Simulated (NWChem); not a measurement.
|  | SMILES | formula | geometry optimised at |
|---|---|---|---|
| A | B(O)(O[SiH3])O | BSiH5O3 | PBE0/def2-SVP |
| B | C=CC(=C)Cl | C4H5Cl | PBE0/def2-SVP |
| C | N[Si@@H](Cl)CF | CH5ClFNSi | PBE0/def2-SVP |
| D | CC(F)(F)C=O | C3H4F2O | PBE-D3(BJ)/def2-SVP |

**Question.** Rank by dipole moment, lowest first, as NWChem gives it at LDA (Slater exchange, PW92)/def2-SVP. Flexible species stand in one conformer each, which need not be the lowest.

**Answer.** D (0.85 D), B (1.20 D), C (1.70 D), A (3.22 D)
